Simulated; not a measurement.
All-electron atom: Rf in [Rn] 5f14 6d2 7s2.

Calculated with a radial shooting solver on a logarithmic mesh with Libxc functionals: scalar-relativistic Kohn-Sham, LDA (Slater exchange, VWN5 correlation), spin-polarised, spherical densities, finite nucleus; open shells are filled with parallel spins first (spin-orbit coupling, left out, can overturn this in heavy ions); Fermi nuclear charge, rms radius 5.95 fm (estimated from 0.836 A^(1/3) + 0.57 fm); hard spherical wall at 2 bohr.

Energy parts (eV):
total: -1045457.52
kinetic: 1310285.11
electron-nucleus: -2729398.53
Hartree: 389442.87
exchange-correlation: -15786.97

Orbitals (lengths in bohr, moments of r in powers of bohr; <r^-3> diverges for s and p1/2):
| orbital | occ. | eigenvalue (eV) | <r> | <r^-3> |
|---|---|---|---|---|
| 1s up | 1 | -157445.0 | 0.01125 | - |
| 1s down | 1 | -157445.0 | 0.01125 | - |
| 2s up | 1 | -30872.82 | 0.04715 | - |
| 2s down | 1 | -30872.63 | 0.04715 | - |
| 2p up | 3 | -24322.10 | 0.04578 | 81590 |
| 2p down | 3 | -24321.93 | 0.04578 | 81590 |
| 3s up | 1 | -8029.659 | 0.1222 | - |
| 3s down | 1 | -8029.561 | 0.1222 | - |
| 3p up | 3 | -6259.649 | 0.1295 | 20790 |
| 3p down | 3 | -6259.547 | 0.1295 | 20790 |
| 3d up | 5 | -5006.978 | 0.1187 | 2027 |
| 3d down | 5 | -5006.834 | 0.1187 | 2027 |
| 4s up | 1 | -2129.546 | 0.2618 | - |
| 4s down | 1 | -2129.378 | 0.2618 | - |
| 4p up | 3 | -1554.922 | 0.2880 | 5816 |
| 4p down | 3 | -1554.756 | 0.2880 | 5816 |
| 4d up | 5 | -1078.085 | 0.2974 | 528.3 |
| 4d down | 5 | -1077.896 | 0.2974 | 528.3 |
| 4f up | 7 | -607.8500 | 0.2857 | 122.9 |
| 4f down | 7 | -607.6663 | 0.2856 | 122.9 |
| 5s up | 1 | -449.0253 | 0.5270 | - |
| 5s down | 1 | -448.6382 | 0.5271 | - |
| 5p up | 3 | -263.3098 | 0.6044 | 1538 |
| 5p down | 3 | -262.9430 | 0.6044 | 1537 |
| 5d up | 5 | -98.8841 | 0.7010 | 116.0 |
| 5d down | 5 | -98.4901 | 0.7005 | 116.0 |
| 6s up | 1 | -15.6049 | 1.094 | - |
| 6s down | 1 | -14.5497 | 1.092 | - |
| 6p up | 3 | 35.0498 | 1.201 | 364.6 |
| 6p down | 3 | 36.4024 | 1.200 | 367.1 |
| 5f up | 7 | 49.4011 | 0.9033 | 15.85 |
| 5f down | 7 | 50.0766 | 0.9004 | 15.98 |
| 6d up | 2 | 93.5674 | 1.257 | 40.93 |
| 6d down | 0 | 95.0499 | 1.257 | 40.96 |
| 7s up | 1 | 162.9862 | 1.243 | - |
| 7s down | 1 | 164.1061 | 1.244 | - |
| 6f up | 0 | 171.2951 | 1.196 | 15.17 |
| 6f down | 0 | 172.5976 | 1.198 | 15.07 |
| 7p up | 0 | 226.4330 | 1.217 | 623.3 |
| 7p down | 0 | 227.4492 | 1.218 | 623.0 |
| 7d up | 0 | 301.2327 | 1.186 | 73.11 |
| 7d down | 0 | 302.2198 | 1.186 | 73.16 |

The highest occupied level is 7s down at 164.11 eV. The configuration is held as typed, so some empty levels lie below it. Spin moment in Bohr magnetons: 2. The pressure on the wall is 31800 GPa. The spin density at the nucleus is -34.35 e/bohr^3 (1s -1.66, 2s -7.21, 3s 1.32, 4s 3.23, 5s 0.15, 6s -49.52, 7s 19.35).

Cost: the run behind this took 0.36 s of wall time on one thread (processor not recorded).
